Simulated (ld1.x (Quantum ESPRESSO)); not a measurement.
## Pu (Z = 94) PAW: all-electron and pseudo phase curves

ld1.x (Quantum ESPRESSO) 7.5 input, shortened:

```
&input
   title='Pu', zed=94., rel=2, dft='PBESOL', iswitch=3,
   config='[Rn] 5f6 6d0 7s1.5 7p0.5', rel_dist='average'
 /
 &inputp
   pseudotype=3, lpaw=.true., tm=.true., lloc=-2, rcloc=2.55,
   nlcc=.true.,
   which_augfun='PSQ', rmatch_augfun_nc=.true.
 /
8
6S  1  0   2.00   0.00  1.80  1.85  0.0
7S  2  0   1.50   0.00  1.80  1.85  0.0
6P  2  1   6.00   0.00  2.30  2.75  0.0
7P  3  1   0.50   0.00  2.30  2.75  0.0
6D  3  2   0.00   0.00  2.20  2.70  0.0
6D  3  2   0.00   4.35  2.20  2.70  0.0
5F  4  3   6.00   0.00  1.30  1.40  0.0
5F  4  3   0.00   0.15  1.30  1.40  0.0
 &test
   configts(1)='5f6 6s2 6p6 6d0 7s1.5 7p0.5'
 /
```

Open shells are filled in proportion to 2j + 1 (rel_dist='average').

The phase is arctan(r·u′/u) with u = r·R(r), unwrapped; energies in Ry, scanned from -6 to 5 Ry. A pole is an energy at which the radial function vanishes at the test radius. The pseudo phase is shifted by a multiple of π to meet the all-electron one at the reference energy, and phase errors are pseudo minus all-electron; the curves can meet again beyond the range given. Levels narrower than the energy grid can be missing from the lists of poles.

Question: For each channel, where are the poles, and over which energies does the pseudopotential scatter like the atom?

Answer:

| channel | radius (bohr) | reference energy (Ry) | poles, all-electron | poles, pseudo | unbroken range about the reference energy with phases within 0.05 rad | phase error 1 Ry above the reference energy (rad) |
| --- | --- | --- | --- | --- | --- | --- |
| s | 3.01 | -0.32 | -3.60, 2.44 | -3.60, 2.39 | below 4.5 | -0.002 |
| p1/2 | 3.01 | -0.13 | -2.13, 3.54 | -2.13, 3.25 | below 4.3 | -0.020 |
| p3/2 | 3.01 | -0.09 | -1.25, 4.56 | -1.25, 3.68 | below 1.2 | -0.010 |
| d3/2 | 3.01 | -0.16 | 0.85 | 0.85 | the whole range | +0.001 |
| d5/2 | 3.01 | -0.13 | 1.00 | 1.00 | the whole range | +0.001 |
| f5/2 | 3.01 | -0.24 | -0.14, 3.96 | -0.14, 4.02 | the whole range | +0.000 |
| f7/2 | 3.01 | -0.16 | -0.05, 4.03 | -0.05, 4.09 | the whole range | +0.000 |

The ghost test of this file was not conclusive.

Phases in the f5/2 channel:

```json
{"E (Ry)": "-6.00", "all-electron": "1.440", "pseudo": "1.440"}
{"E (Ry)": "-5.48", "all-electron": "1.434", "pseudo": "1.434"}
{"E (Ry)": "-4.96", "all-electron": "1.428", "pseudo": "1.428"}
{"E (Ry)": "-4.44", "all-electron": "1.421", "pseudo": "1.421"}
{"E (Ry)": "-3.92", "all-electron": "1.412", "pseudo": "1.412"}
{"E (Ry)": "-3.40", "all-electron": "1.402", "pseudo": "1.402"}
{"E (Ry)": "-2.88", "all-electron": "1.389", "pseudo": "1.389"}
{"E (Ry)": "-2.36", "all-electron": "1.372", "pseudo": "1.372"}
{"E (Ry)": "-1.84", "all-electron": "1.350", "pseudo": "1.350"}
{"E (Ry)": "-1.32", "all-electron": "1.315", "pseudo": "1.315"}
{"E (Ry)": "-0.80", "all-electron": "1.244", "pseudo": "1.244"}
{"E (Ry)": "-0.28", "all-electron": "-0.522", "pseudo": "-0.522"}
{"E (Ry)": "0.24", "all-electron": "-1.825", "pseudo": "-1.825"}
{"E (Ry)": "0.76", "all-electron": "-1.988", "pseudo": "-1.988"}
{"E (Ry)": "1.28", "all-electron": "-2.327", "pseudo": "-2.326"}
{"E (Ry)": "1.80", "all-electron": "-3.449", "pseudo": "-3.443"}
{"E (Ry)": "2.32", "all-electron": "-4.289", "pseudo": "-4.284"}
{"E (Ry)": "2.84", "all-electron": "-4.530", "pseudo": "-4.526"}
{"E (Ry)": "3.36", "all-electron": "-4.637", "pseudo": "-4.633"}
{"E (Ry)": "3.88", "all-electron": "-4.704", "pseudo": "-4.698"}
{"E (Ry)": "4.40", "all-electron": "-4.756", "pseudo": "-4.748"}
{"E (Ry)": "4.92", "all-electron": "-4.807", "pseudo": "-4.795"}
```

Cost: the calculation behind this took 3.6 s (wall time) on one thread (processor not recorded).
